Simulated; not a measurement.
Species: No6+. Configuration: [Rn] 5f10.

Calculated with a radial shooting solver on a logarithmic mesh with Libxc functionals: scalar-relativistic Kohn-Sham, HCTH/407, spin-polarised, spherical densities, finite nucleus; open shells are filled with parallel spins first (spin-orbit coupling, left out, can overturn this in heavy ions); Fermi nuclear charge, rms radius 5.9 fm (estimated from 0.836 A^(1/3) + 0.57 fm).

Energy parts (eV):
total: -994588.37
kinetic: 1228799.59
electron-nucleus: -2563862.36
Hartree: 356423.84
exchange-correlation: -15949.44

Orbitals (lengths in bohr, moments of r in powers of bohr; <r^-3> diverges for s and p1/2; r(max) is where P^2 peaks):
\begin{tabular}{lrrrrr}
orbital & occ. & eigenvalue (eV) & <r^-3> & r(max) & <r^2> \\ \hline
1s up & 1 & -149989.2 & - & 0.006637 & 0.0001929 \\
1s down & 1 & -149989.2 & - & 0.006637 & 0.0001929 \\
2s up & 1 & -29316.72 & - & 0.04086 & 0.002839 \\
2s down & 1 & -29316.67 & - & 0.04086 & 0.002839 \\
2p up & 3 & -23369.11 & 74700 & 0.03613 & 0.002706 \\
2p down & 3 & -23369.06 & 74700 & 0.03613 & 0.002706 \\
3s up & 1 & -7709.697 & - & 0.1166 & 0.01824 \\
3s down & 1 & -7708.900 & - & 0.1166 & 0.01824 \\
3p up & 3 & -6095.816 & 18890 & 0.1221 & 0.02051 \\
3p down & 3 & -6094.962 & 18890 & 0.1221 & 0.02050 \\
3d up & 5 & -4913.640 & 1888 & 0.1003 & 0.01725 \\
3d down & 5 & -4912.945 & 1888 & 0.1003 & 0.01725 \\
4s up & 1 & -2144.353 & - & 0.2584 & 0.08235 \\
4s down & 1 & -2143.817 & - & 0.2584 & 0.08235 \\
4p up & 3 & -1618.988 & 5252 & 0.2814 & 0.09927 \\
4p down & 3 & -1618.518 & 5251 & 0.2814 & 0.09925 \\
4d up & 5 & -1168.269 & 488.1 & 0.2837 & 0.1071 \\
4d down & 5 & -1167.738 & 488.0 & 0.2837 & 0.1070 \\
4f up & 7 & -718.2601 & 113.3 & 0.2415 & 0.1001 \\
4f down & 7 & -717.4655 & 113.3 & 0.2416 & 0.1000 \\
5s up & 1 & -568.3169 & - & 0.5231 & 0.3313 \\
5s down & 1 & -565.9400 & - & 0.5226 & 0.3304 \\
5p up & 3 & -398.1083 & 1390 & 0.5874 & 0.4289 \\
5p down & 3 & -395.1618 & 1398 & 0.5867 & 0.4277 \\
5d up & 5 & -241.0427 & 110.6 & 0.6515 & 0.5660 \\
5d down & 5 & -237.7329 & 111.1 & 0.6503 & 0.5651 \\
5f up & 7 & -95.1439 & 16.20 & 0.7613 & 0.9750 \\
5f down & 3 & -91.9170 & 16.08 & 0.7603 & 0.9932 \\
6s up & 1 & -148.4082 & - & 1.068 & 1.446 \\
6s down & 1 & -145.7602 & - & 1.071 & 1.465 \\
6p up & 3 & -103.5632 & 271.5 & 1.268 & 2.103 \\
6p down & 3 & -101.7973 & 262.5 & 1.277 & 2.143 \\
6d up & 0 & -63.4365 & 15.95 & 1.602 & 3.585 \\
6d down & 0 & -62.6162 & 15.25 & 1.619 & 3.668 \\
7s up & 0 & -57.6295 & - & 2.265 & 6.076 \\
7s down & 0 & -57.2192 & - & 2.281 & 6.154 \\
7p up & 0 & -44.9354 & 70.42 & 2.693 & 8.506 \\
7p down & 0 & -44.6330 & 69.57 & 2.711 & 8.632 \\
\end{tabular}

The highest occupied level is 5f down at -91.917 eV. For comparison, the ionisation energy in NIST's Atomic Spectra Database is 97 eV (theoretical). In exact Kohn-Sham theory the highest level is minus the ionisation energy, but local and semilocal functionals leave it too shallow, through self-interaction and a potential that decays too fast; potentials with the right tail come closer. Summed over all electrons, <r^2> = 37.93 bohr^2, which gives a Langevin (diamagnetic) susceptibility term of -30 x 10^-6 cm^3/mol. The spin density at the nucleus is -9.25 e/bohr^3 (1s 0.06, 2s -6.44, 3s -31.02, 4s 26.12, 5s -95.09, 6s 97.13). The density falls to 0.001 e/bohr^3 at r = 2.87 bohr. The electron density at the nucleus is 1.635e+07 e/bohr^3 (large components only). Spin moment in Bohr magnetons: 4.

Cost: the run behind this took 0.47 s of wall time on one thread (processor not recorded).
